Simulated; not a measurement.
Results of a calculation; reference values are marked as such.
All-electron atom: Rn in [Rn] (the NIST ground configuration).

Code: a radial shooting solver on a logarithmic mesh with Libxc functionals. Model: Dirac Kohn-Sham, PBE, spin-unpolarised, spherical densities, finite nucleus; Fermi nuclear charge, rms radius 5.6915 fm.

Energy parts (eV):
part                       energy
total                  -642514.96
kinetic                 761101.22
electron-nucleus      -1636837.52
Hartree                 244766.17
exchange-correlation    -11544.84

Orbitals (lengths in bohr, moments of r in powers of bohr; <r^-3> diverges for s and p1/2; r(90%) holds 90 % of the orbital's charge):
orbital  occ.  eigenvalue (eV)  <r^-3>      <r>  r(90%)  small-component weight
1s1/2       2        -98355.06       -  0.01505  0.0277                1.09e-01
2s1/2       2        -17893.99       -  0.06253  0.0985                2.53e-02
2p1/2       2        -17225.97       -  0.05103  0.0857                2.55e-02
2p3/2       4        -14475.54   27700  0.06045  0.0982                2.21e-02
3s1/2       2        -4387.676       -   0.1626   0.240                8.60e-03
3p1/2       2        -4082.373       -   0.1532   0.231                8.56e-03
3p3/2       4        -3460.314    6674   0.1703   0.255                7.57e-03
3d3/2       4        -2961.153    1178   0.1475   0.229                7.46e-03
3d5/2       6        -2830.902   940.5   0.1526   0.236                7.20e-03
4s1/2       2        -1045.650       -   0.3565   0.511                3.03e-03
4p1/2       2        -910.6531       -   0.3563   0.517                2.93e-03
4p3/2       4        -754.3032    1689   0.3915   0.566                2.55e-03
4d3/2       4        -534.9742   274.6   0.3924   0.583                2.34e-03
4d5/2       6        -505.8413   213.7   0.4034   0.599                2.25e-03
4f5/2       6        -219.5762   49.65   0.4044   0.635                1.90e-03
4f7/2       8        -212.5358   46.83   0.4102   0.644                1.86e-03
5s1/2       2        -200.4950       -   0.7699    1.09                8.82e-04
5p1/2       2        -151.5368       -   0.8116    1.16                7.93e-04
5p3/2       4        -118.8728   349.6   0.8956    1.28                6.69e-04
5d3/2       4         -48.5841   42.54    1.058    1.56                4.81e-04
5d5/2       6         -44.1674   32.47    1.093    1.62                4.54e-04
6s1/2       2         -21.6785       -    1.869    2.70                1.67e-04
6p1/2       2         -10.3417       -    2.235    3.31                1.15e-04
6p3/2       4          -6.7906   35.22    2.596    3.89                8.39e-05

The highest occupied level is 6p3/2 at -6.791 eV. The electron density at the nucleus is 3.76e+06 e/bohr^3. The density falls to 0.001 e/bohr^3 at r = 4.58 bohr. Summed over all electrons, <r^2> = 76.47 bohr^2, which gives a Langevin (diamagnetic) susceptibility term of -60.6 x 10^-6 cm^3/mol.

Cost: the run behind this took 0.22 s of wall time on one thread (processor not recorded).
